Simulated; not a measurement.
**Nudged elastic band run: C4H12FGa**

Input:

```yaml
crystal:
  periodic: [false, false, false]
  atoms:
    - { symbol: Ga, position_ang: [0.206533, 0.407483, 0.200045] }
    - { symbol: C, position_ang: [0.50237, 0.674835, 2.209399] }
    - { symbol: H, position_ang: [0.760893, -0.240711, 2.808496] }
    - { symbol: H, position_ang: [1.45193, 1.252556, 2.277876] }
    - { symbol: C, position_ang: [-0.647054, 1.424619, 2.899194] }
    - { symbol: H, position_ang: [-0.437099, 1.650677, 3.966861] }
    - { symbol: H, position_ang: [-0.852099, 2.392867, 2.396932] }
    - { symbol: H, position_ang: [-1.596005, 0.850219, 2.862173] }
    - { symbol: C, position_ang: [1.778151, 0.208842, -1.003493] }
    - { symbol: H, position_ang: [1.467149, -0.432317, -1.856886] }
    - { symbol: H, position_ang: [1.958892, 1.213267, -1.450049] }
    - { symbol: C, position_ang: [3.05427, -0.329754, -0.345066] }
    - { symbol: H, position_ang: [3.903662, -0.398359, -1.058886] }
    - { symbol: H, position_ang: [3.39194, 0.314055, 0.494658] }
    - { symbol: H, position_ang: [2.902469, -1.347386, 0.072283] }
    - { symbol: H, position_ang: [-1.258908, 0.754908, -0.302163] }
    - { symbol: F, position_ang: [-0.07807, -1.783824, 0.938909] }
    - { symbol: H, position_ang: [0.151975, -1.247878, 1.706117] }
basis:
  gaussian: { orbitals: def2-SVP }
hamiltonian:
  xc: pbe
neb:
  order_check: false
  images: 7
  f_tol: 0.05
  max_iterations: 60
  final_atoms:
    - { symbol: Ga, position_ang: [-0.11471978, 0.1688403, -0.49387065] }
    - { symbol: C, position_ang: [0.06954007, -0.26076637, 3.2886567] }
    - { symbol: H, position_ang: [-0.61053161, -0.15848842, 4.15884074] }
    - { symbol: H, position_ang: [1.05309684, -0.59810011, 3.67495541] }
    - { symbol: C, position_ang: [0.1870637, 1.05704375, 2.52712199] }
    - { symbol: H, position_ang: [0.60533677, 1.87762342, 3.14677886] }
    - { symbol: H, position_ang: [0.88437751, 0.96771363, 1.65786486] }
    - { symbol: H, position_ang: [-0.79494215, 1.40611627, 2.1465909] }
    - { symbol: C, position_ang: [1.72971749, -0.06800599, -1.18646228] }
    - { symbol: H, position_ang: [1.88439095, -1.16493677, -1.26175486] }
    - { symbol: H, position_ang: [1.71870047, 0.32376311, -2.22715239] }
    - { symbol: C, position_ang: [2.86133981, 0.58829185, -0.38171809] }
    - { symbol: H, position_ang: [3.84835887, 0.42665814, -0.8652215] }
    - { symbol: H, position_ang: [2.72764676, 1.68568478, -0.28278966] }
    - { symbol: H, position_ang: [2.93553195, 0.17340985, 0.64454965] }
    - { symbol: H, position_ang: [-1.20550657, 1.29881375, -0.64353087] }
    - { symbol: F, position_ang: [-0.78499032, -1.30329274, 0.28294239] }
    - { symbol: H, position_ang: [-0.33341174, -1.05626947, 2.6305988] }
  initial_path:
    images:
      - { positions_ang: [[0.206533, 0.407483, 0.200045], [0.50237, 0.674835, 2.209399], [0.760893, -0.240711, 2.808496], [1.45193, 1.252556, 2.277876], [-0.647054, 1.424619, 2.899194], [-0.437099, 1.650677, 3.966861], [-0.852099, 2.392867, 2.396932], [-1.596005, 0.850219, 2.862173], [1.778151, 0.208842, -1.003493], [1.467149, -0.432317, -1.856886], [1.958892, 1.213267, -1.450049], [3.05427, -0.329754, -0.345066], [3.903662, -0.398359, -1.058886], [3.39194, 0.314055, 0.494658], [2.902469, -1.347386, 0.072283], [-1.258908, 0.754908, -0.302163], [-0.07807, -1.783824, 0.938909], [0.151975, -1.247878, 1.706117]] }
      - { positions_ang: [[0.16020384, 0.32483757, 0.13972514], [0.35935782, 0.51227217, 2.22865026], [0.29581086, -0.23867502, 2.75919392], [1.24887223, 0.75460251, 2.37536018], [-0.40787482, 1.41557784, 2.88434239], [-0.1113739, 1.55313752, 3.92308954], [-0.40145821, 2.27484176, 2.32424767], [-1.34947395, 1.1330849, 2.90311085], [1.77617749, 0.15579586, -0.99405521], [1.61138629, -0.59005879, -1.67997573], [1.89470048, 1.04338153, -1.57121738], [2.99899744, -0.08459586, -0.28335133], [3.85689537, -0.30310073, -0.80105871], [3.32814132, 0.64005806, 0.23339196], [2.78272297, -0.80292983, 0.28360512], [-1.27027264, 0.61012588, -0.44576547], [-0.15093506, -1.78754724, 0.83732896], [0.03912147, -1.24670912, 1.69977783]] }
      - { positions_ang: [[0.11387467, 0.24219215, 0.07940528], [0.21634564, 0.34970933, 2.24790152], [-0.16927128, -0.23663904, 2.70989185], [1.04581446, 0.25664903, 2.47284437], [-0.16869564, 1.40653668, 2.86949078], [0.21435119, 1.45559803, 3.87931808], [0.04918258, 2.15681651, 2.25156333], [-1.1029429, 1.41595081, 2.94404871], [1.77420398, 0.10274973, -0.98461742], [1.75562358, -0.74780059, -1.50306546], [1.83050896, 0.87349605, -1.69238575], [2.94372488, 0.16056229, -0.22163667], [3.81012874, -0.20784247, -0.54323142], [3.26434263, 0.96606112, -0.02787408], [2.66297694, -0.25847366, 0.49492725], [-1.28163727, 0.46534375, -0.58936793], [-0.22380011, -1.79127048, 0.73574892], [-0.07373206, -1.24554024, 1.69343866]] }
      - { positions_ang: [[0.06754551, 0.15954672, 0.01908542], [0.07333347, 0.1871465, 2.26715279], [-0.63435342, -0.23460305, 2.66058977], [0.84275669, -0.24130446, 2.57032855], [0.07048354, 1.39749551, 2.85463916], [0.54007629, 1.35805855, 3.83554661], [0.49982337, 2.03879127, 2.178879], [-0.85641185, 1.69881671, 2.98498656], [1.77223047, 0.04970359, -0.97517964], [1.89986087, -0.90554238, -1.32615519], [1.76631744, 0.70361058, -1.81355413], [2.88845233, 0.40572043, -0.159922], [3.76336211, -0.1125842, -0.28540414], [3.20054395, 1.29206418, -0.28914012], [2.54323091, 0.2859825, 0.70624937], [-1.29300191, 0.32056163, -0.7329704], [-0.29666517, -1.79499373, 0.63416888], [-0.18658559, -1.24437136, 1.68709949]] }
      - { positions_ang: [[0.02121635, 0.0769013, -0.04123444], [-0.06967871, 0.02458367, 2.28640405], [-1.09943556, -0.23256707, 2.61128769], [0.63969892, -0.73925795, 2.66781273], [0.30966272, 1.38845435, 2.83978755], [0.86580138, 1.26051906, 3.79177515], [0.95046416, 1.92076603, 2.10619467], [-0.6098808, 1.98168262, 3.02592442], [1.77025696, -0.00334255, -0.96574185], [2.04409816, -1.06328418, -1.14924493], [1.70212591, 0.53372511, -1.9347225], [2.83317977, 0.65087857, -0.09820734], [3.71659549, -0.01732593, -0.02757685], [3.13674526, 1.61806724, -0.55040616], [2.42348488, 0.83043867, 0.9175715], [-1.30436654, 0.1757795, -0.87657286], [-0.36953022, -1.79871697, 0.53258884], [-0.29943912, -1.24320248, 1.68076032]] }
      - { positions_ang: [[-0.01276769, 0.09988605, -0.1543935], [-0.03487401, -0.04675384, 2.53696721], [-0.97720957, -0.21404741, 2.99817596], [0.7430484, -0.70396849, 2.9195984], [0.27901296, 1.3056017, 2.76162116], [0.80068523, 1.41479515, 3.63052608], [0.93394249, 1.68250293, 1.99411222], [-0.65614614, 1.83779103, 2.80609104], [1.76012209, -0.01950841, -1.02092196], [2.00417135, -1.08869733, -1.17737241], [1.70626955, 0.48123461, -2.00782998], [2.84021978, 0.63523189, -0.16908503], [3.74953633, 0.09367009, -0.23698801], [3.03447064, 1.63497163, -0.48350203], [2.55149665, 0.66618147, 0.84931604], [-1.27965155, 0.45653807, -0.81831236], [-0.47339525, -1.67486091, 0.47017723], [-0.30793228, -1.19646923, 1.91821994]] }
      - { positions_ang: [[-0.04675172, 0.1228708, -0.26755255], [-6.932e-05, -0.11809135, 2.78753038], [-0.85498358, -0.19552775, 3.38506422], [0.84639788, -0.66867903, 3.17138407], [0.24836321, 1.22274905, 2.68345477], [0.73556907, 1.56907124, 3.46927701], [0.91742083, 1.44423983, 1.88202977], [-0.70241148, 1.69389944, 2.58625766], [1.74998722, -0.03567427, -1.07610206], [1.96424455, -1.11411047, -1.20549989], [1.71041319, 0.42874411, -2.08093745], [2.84725979, 0.61958521, -0.23996271], [3.78247718, 0.20466611, -0.44639918], [2.93219601, 1.65187601, -0.41659791], [2.67950842, 0.50192426, 0.78106058], [-1.25493656, 0.73729663, -0.76005187], [-0.57726027, -1.55100485, 0.40776561], [-0.31642543, -1.14973598, 2.15567956]] }
      - { positions_ang: [[-0.08073575, 0.14585555, -0.3807116], [0.03473538, -0.18942886, 3.03809354], [-0.7327576, -0.17700808, 3.77195248], [0.94974736, -0.63338957, 3.42316974], [0.21771345, 1.1398964, 2.60528838], [0.67045292, 1.72334733, 3.30802793], [0.90089917, 1.20597673, 1.76994732], [-0.74867681, 1.55000786, 2.36642428], [1.73985236, -0.05184013, -1.13128217], [1.92431775, -1.13952362, -1.23362738], [1.71455683, 0.37625361, -2.15404492], [2.8542998, 0.60393853, -0.3108404], [3.81541802, 0.31566212, -0.65581034], [2.82992139, 1.6687804, -0.34969378], [2.80752019, 0.33766706, 0.71280512], [-1.23022156, 1.01805519, -0.70179137], [-0.6811253, -1.4271488, 0.345354], [-0.32491859, -1.10300272, 2.39313918]] }
      - { positions_ang: [[-0.11471978, 0.1688403, -0.49387065], [0.06954007, -0.26076637, 3.2886567], [-0.61053161, -0.15848842, 4.15884074], [1.05309684, -0.59810011, 3.67495541], [0.1870637, 1.05704375, 2.52712199], [0.60533677, 1.87762342, 3.14677886], [0.88437751, 0.96771363, 1.65786486], [-0.79494215, 1.40611627, 2.1465909], [1.72971749, -0.06800599, -1.18646228], [1.88439095, -1.16493677, -1.26175486], [1.71870047, 0.32376311, -2.22715239], [2.86133981, 0.58829185, -0.38171809], [3.84835887, 0.42665814, -0.8652215], [2.72764676, 1.68568478, -0.28278966], [2.93553195, 0.17340985, 0.64454965], [-1.20550657, 1.29881375, -0.64353087], [-0.78499032, -1.30329274, 0.28294239], [-0.33341174, -1.05626947, 2.6305988]] }
```

Command:

```bash
$ dft run input.yaml --threads 4 --pin off --max-ram 5120MiB --backend cpu --events-out ev --progress --plain --runs-dir out
```

Output, in part (warnings, iteration lines, the closing report on the highest movable image, with atoms numbered from 0):

```
NEB end point (image 0): max|allowed force component| = 1.934e-2 eV/Å (the criterion of neb.relax_end_points is 1.000e-2)
NEB end point (image 8): max|allowed force component| = 1.137e-2 eV/Å (the criterion of neb.relax_end_points is 1.000e-2)
NEB iter   1: max|band force component| = 1.925e1 eV/Å  barrier→ = 11.1066 eV  barrier← = 12.3269 eV  Δτ_max = 0.2000 Å  (269 SCF iters)
NEB iter   2: max|band force component| = 3.698e0 eV/Å  barrier→ = 1.6231 eV  barrier← = 2.8434 eV  Δτ_max = 0.2000 Å  (242 SCF iters)
NEB iter   3: max|band force component| = 1.527e0 eV/Å  barrier→ = 0.7228 eV  barrier← = 1.9432 eV  Δτ_max = 0.2000 Å  (227 SCF iters)
NEB iter   4: max|band force component| = 1.175e0 eV/Å  barrier→ = 0.5257 eV  barrier← = 1.7460 eV  Δτ_max = 0.2000 Å  (208 SCF iters)
NEB iter   5: max|band force component| = 9.561e-1 eV/Å  barrier→ = 0.3627 eV  barrier← = 1.5831 eV  Δτ_max = 0.2000 Å  (206 SCF iters)
NEB iter   6: max|band force component| = 4.505e-1 eV/Å  barrier→ = 0.2859 eV  barrier← = 1.5062 eV  CI = image 4  Δτ_max = 0.1694 Å  (203 SCF iters)
NEB iter   7: max|band force component| = 4.592e-1 eV/Å  barrier→ = 0.2582 eV  barrier← = 1.4785 eV  CI = image 4  Δτ_max = 0.0852 Å  (202 SCF iters)
NEB iter   8: max|band force component| = 3.833e-1 eV/Å  barrier→ = 0.2370 eV  barrier← = 1.4573 eV  CI = image 4  Δτ_max = 0.1716 Å  (211 SCF iters)
NEB iter   9: max|band force component| = 6.725e-1 eV/Å  barrier→ = 0.2339 eV  barrier← = 1.4542 eV  CI = image 4  Δτ_max = 0.0852 Å  (209 SCF iters)
NEB iter  10: max|band force component| = 4.578e-1 eV/Å  barrier→ = 0.2053 eV  barrier← = 1.4256 eV  CI = image 4  Δτ_max = 0.1709 Å  (212 SCF iters)
NEB iter  11: max|band force component| = 1.807e-1 eV/Å  barrier→ = 0.1725 eV  barrier← = 1.3928 eV  CI = image 4  Δτ_max = 0.1962 Å  (207 SCF iters)
NEB iter  12: max|band force component| = 1.390e-1 eV/Å  barrier→ = 0.1574 eV  barrier← = 1.3778 eV  CI = image 4  Δτ_max = 0.1571 Å  (204 SCF iters)
NEB iter  13: max|band force component| = 2.668e-1 eV/Å  barrier→ = 0.1495 eV  barrier← = 1.3698 eV  CI = image 4  Δτ_max = 0.0787 Å  (206 SCF iters)
NEB iter  14: max|band force component| = 8.276e-2 eV/Å  barrier→ = 0.1469 eV  barrier← = 1.3672 eV  CI = image 4  Δτ_max = 0.1234 Å  (209 SCF iters)
NEB iter  15: max|band force component| = 7.466e-2 eV/Å  barrier→ = 0.1450 eV  barrier← = 1.3653 eV  CI = image 4  Δτ_max = 0.0712 Å  (206 SCF iters)
NEB iter  16: max|band force component| = 4.856e-2 eV/Å  barrier→ = 0.1437 eV  barrier← = 1.3640 eV  CI = image 4  Δτ_max = 0.0635 Å  (207 SCF iters)
NEB iter  17: max|band force component| = 6.132e-2 eV/Å  barrier→ = 0.1427 eV  barrier← = 1.3630 eV  CI = image 4  Δτ_max = 0.1076 Å  (30 SCF iters)
NEB iter  18: max|band force component| = 8.363e-2 eV/Å  barrier→ = 0.1416 eV  barrier← = 1.3619 eV  CI = image 4  Δτ_max = 0.0539 Å  (208 SCF iters)
NEB iter  19: max|band force component| = 4.692e-2 eV/Å  barrier→ = 0.1404 eV  barrier← = 1.3608 eV  CI = image 4  Δτ_max = 0.0538 Å  (208 SCF iters)
NEB iter  20: max|band force component| = 6.092e-2 eV/Å  barrier→ = 0.1396 eV  barrier← = 1.3599 eV  CI = image 4  Δτ_max = 0.0538 Å  (28 SCF iters)
NEB iter  21: max|band force component| = 4.246e-2 eV/Å  barrier→ = 0.1388 eV  barrier← = 1.3591 eV  CI = image 4  Δτ_max = 0.0269 Å  (207 SCF iters)
NEB iter  22: max|band force component| = 5.395e-2 eV/Å  barrier→ = 0.1383 eV  barrier← = 1.3587 eV  CI = image 4  Δτ_max = 0.0269 Å  (30 SCF iters)
NEB iter  23: max|band force component| = 4.618e-2 eV/Å  barrier→ = 0.1379 eV  barrier← = 1.3582 eV  CI = image 4  Δτ_max = 0.0134 Å  (210 SCF iters)
NEB iter  24: max|band force component| = 4.902e-2 eV/Å  barrier→ = 0.1377 eV  barrier← = 1.3580 eV  CI = image 4  Δτ_max = 0.0000 Å  (245 SCF iters)
Total energy: -59409.57460433 eV, -2183.2615974533 hartree
Atom 0 at     0.089185     0.179626     0.226635 Å, force     0.003775     0.000868    -0.002367 eV/Å
Atom 1 at     0.246062     0.246492     2.257227 Å, force    -0.000426     0.006938    -0.018237 eV/Å
Atom 2 at    -0.357828    -0.550558     2.767735 Å, force     0.002671     0.002130     0.010566 eV/Å
Atom 3 at     1.297719     0.066637     2.568849 Å, force     0.000132     0.002036     0.003877 eV/Å
Atom 4 at    -0.244370     1.602768     2.796339 Å, force    -0.000514    -0.009279     0.006237 eV/Å
Atom 5 at    -0.178009     1.673505     3.903386 Å, force    -0.001180    -0.000257     0.000100 eV/Å
Atom 6 at     0.360291     2.440094     2.387761 Å, force    -0.002054    -0.001361    -0.002342 eV/Å
Atom 7 at    -1.299902     1.801507     2.515973 Å, force     0.000463    -0.002841    -0.001812 eV/Å
Atom 8 at     1.710756     0.258839    -0.925271 Å, force    -0.004838    -0.001606     0.007401 eV/Å
Atom 9 at     1.558924    -0.515819    -1.708142 Å, force     0.001086    -0.000532     0.001382 eV/Å
Atom 10 at     1.639094     1.219856    -1.480380 Å, force     0.003970    -0.000079    -0.000938 eV/Å
Atom 11 at     3.085347     0.107493    -0.238434 Å, force     0.001652    -0.000262    -0.000886 eV/Å
Atom 12 at     3.661863    -0.748055    -0.646196 Å, force    -0.000134     0.001184    -0.002743 eV/Å
Atom 13 at     3.718880     1.007930    -0.375368 Å, force    -0.002743     0.000027    -0.000131 eV/Å
Atom 14 at     3.017973    -0.058088     0.858079 Å, force    -0.002032    -0.003216    -0.001561 eV/Å
Atom 15 at    -1.367701     0.440627    -0.354787 Å, force     0.001773     0.002049     0.001516 eV/Å
Atom 16 at    -0.128972    -2.105097     0.698242 Å, force     0.000735     0.001970     0.001590 eV/Å
Atom 17 at    -0.148314    -1.703659     1.564750 Å, force    -0.002335     0.002231    -0.001652 eV/Å
Dipole moment:     0.111202    -0.008126     0.307145 e Å
```

The run converged. The band force fell under the threshold earlier too, but the program's further tests of the path sent the band on. A structure lower than the last end lies on the path between it and the top, so the climb from that side starts below the end, which may itself be a saddle point or a shallow side well. A vibrational analysis at the climbing image gives one clearly imaginary mode, 228i cm⁻¹: a first-order saddle point. The orbitals stay closed-shell, which can raise the energy where a bond breaks towards radicals; this wasn't checked here.

Final band (atoms are numbered from 1 in the order of the input):

```csv
image,path coordinate (Å),energy (kcal/mol),Ga1–C2 (Å),F17–H18 (Å),Ga1–F17 (Å)
0,0.00,0.0,2.05,0.96,2.33
1,1.13,0.3,2.05,0.96,2.32
2,2.26,0.5,2.04,0.96,2.33
3,3.39,1.2,2.04,0.95,2.35
4,4.53,3.2,2.04,0.96,2.34
5,6.50,-23.6,3.08,2.21,1.80
6,8.48,-26.7,3.50,2.33,1.80
7,10.46,-28.5,3.83,2.41,1.80
8,12.44,-28.1,3.81,2.40,1.79
```

Run time: 9.4 min on 4 threads of Arm Neoverse N1 (shared host), peak memory 0.25 GiB.
